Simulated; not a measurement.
A set of 12 reactions (ligand exchange), with CCSD(T)/CBS values in kJ/mol:

| reaction | ΔE |
| --- | --- |
| `F/C=N/[SiH2]F` + `O[SiH2][SiH3]` → `F[SiH2]O[SiH2][SiH3]` + `N=CF` | -66.4 |
| `[AlH2][SiH2]CS[SiH3]` + HCl → `[AlH2][SiH2]Cl` + `CS[SiH3]` | -54.7 |
| `[CH3][Sn]([F])([F])[F]` + H₂S → `[CH3][Sn]([F])([F])[SH]` + H–F | -12.4 |
| `C[BH][GeH2][SiH3]` + HCl → `C[BH][GeH2][Cl]` + SiH₄ | -53.2 |
| `[SiH3][CH2][AlH][SiH3]` + `[SiH3][NH][AlH][Cl]` → `[SiH3][N]([SiH3])[AlH][Cl]` + `[CH3][AlH][SiH3]` | -48.1 |
| `NB[SiH2][SiH3]` + NH₃ → `NB[SiH2]N` + SiH₄ | -23.9 |
| `[Li][Cl]` + `C[Si](C)(C)O` → `[Li][O][Si](C)(C)C` + HCl | 71.7 |
| `OBOCO` + CH₃NH₂ → `CNBO` + `OCO` | 5.2 |
| `BO[SiH](F)C=C` + `S[SiH2]Cl` → `C=C[SiH](F)S[SiH2]Cl` + `BO` | 29.8 |
| `BNC(=O)S` + `CCNC` → `BN(C)CC` + `NC(=O)S` | -29.7 |
| `CC(C)[NH][Zr]([F])([F])[NH]C(C)C` + H–F → `CC(C)[NH][Zr]([F])([F])[F]` + `CC(C)N` | -102.1 |
| `[NH2][Al]([NH2])[O][SiH3]` + H₂S → `[NH2][Al]([NH2])[SH]` + `O[SiH3]` | 50.0 |

Calculated with an electronic-structure code (gas phase, PBE0-D4/def2-TZVP geometries, no zero-point term in ΔE). CCSD(T)/CBS adds triple-zeta CCSD(T) − MP2 to the extrapolated MP2 energy (def2 sets, frozen cores). This one scheme is used for every species. Functionals use def2-TZVPP. B3LYP here is the variant with VWN-RPA as its local correlation; programs differ in this. def2 core potentials past Kr. For Ge, Li, Sn, Zr outer-core shells are correlated without core-valence functions, which leaves a few kJ/mol of doubt a bond. Scalar relativity is left out up to krypton. Each species was taken in one conformer, which may not be the lowest. Close contacts that the SMILES don't draw, and that count in the energies: S···Al 2.52 Å in `[AlH2][SiH2]CS[SiH3]`.

Task: Give the mean, mean absolute and largest difference (level minus CCSD(T)/CBS, kJ/mol) for: PBE-D4, PBE0-D4, B3LYP-D4, ωB97X-V, ωB97M-V, B2PLYP, PBE, r2SCAN, PBE0, HF/def2-TZVPP, SCS-MP2/def2-TZVPP, CCSD/def2-TZVPP, CCSD(T)/def2-TZVPP, HF/CBS(def2). (Best estimate.)

Result: the program gave:
```json
{"level": "PBE-D4", "mean": "0.3", "mean absolute": "8.5", "largest": "17.7"}
{"level": "PBE0-D4", "mean": "0.2", "mean absolute": "6.5", "largest": "13.1"}
{"level": "B3LYP-D4", "mean": "-1.3", "mean absolute": "3.4", "largest": "-11.0"}
{"level": "ωB97X-V", "mean": "-0.8", "mean absolute": "4.7", "largest": "-18.9"}
{"level": "ωB97M-V", "mean": "-1.3", "mean absolute": "3.7", "largest": "-14.6"}
{"level": "B2PLYP", "mean": "-1.4", "mean absolute": "6.5", "largest": "-18.3"}
{"level": "PBE", "mean": "0.1", "mean absolute": "8.5", "largest": "-21.6"}
{"level": "r2SCAN", "mean": "-0.2", "mean absolute": "4.9", "largest": "-20.7"}
{"level": "PBE0", "mean": "-0.1", "mean absolute": "6.6", "largest": "-19.5"}
{"level": "HF/def2-TZVPP", "mean": "-2.7", "mean absolute": "21.1", "largest": "-46.8"}
{"level": "SCS-MP2/def2-TZVPP", "mean": "-1.5", "mean absolute": "4.7", "largest": "-11.2"}
{"level": "CCSD/def2-TZVPP", "mean": "0.4", "mean absolute": "3.7", "largest": "9.0"}
{"level": "CCSD(T)/def2-TZVPP", "mean": "0.7", "mean absolute": "1.8", "largest": "-3.8"}
{"level": "HF/CBS(def2)", "mean": "-2.6", "mean absolute": "22.5", "largest": "-47.9"}
```

The largest T1 diagnostic in the set is 0.016, for `BNC(=O)S` (customary mark 0.02).

CCSD(T)/CBS is a level of theory with its own doubt, and the functionals carry their triple-zeta basis error, so these figures describe this set and don't rank the functionals.

Wall times of runs on species here (2 to 27 atoms): PBE-D4/def2-TZVPP single point (43 runs), 0.2 to 12 s each on 2 to 10 threads, plus one NVIDIA H100 GPU for 5 of the runs; B3LYP-D4/def2-TZVPP single point (43 runs), 0.25 to 17 s each on 2 to 10 threads, plus one NVIDIA H100 GPU for 5 of the runs; B97M-V/def2-TZVPP single point (33 runs), 0.45 to 23 s each on 2 to 10 threads, plus one NVIDIA H100 GPU for 4 of the runs; wB97M-V/def2-TZVPP single point (43 runs), 0.55 to 30 s each on 2 to 10 threads, plus one NVIDIA H100 GPU for 5 of the runs; PBE0-D4/def2-TZVP relaxation (43 runs), 0.6 s to 3.1 min each on 2 to 10 threads, plus one NVIDIA H100 GPU for 6 of the runs; PBE0-D4/def2-TZVP vibrational analysis (31 runs), 1.2 s to 17 min each on 2 to 4 threads, plus one NVIDIA H100 GPU for 3 of the runs. They ran on various AMD EPYC, Arm Neoverse and Intel Xeon processors (where recorded). Some hosts and some GPUs were shared, and the program was a development build.
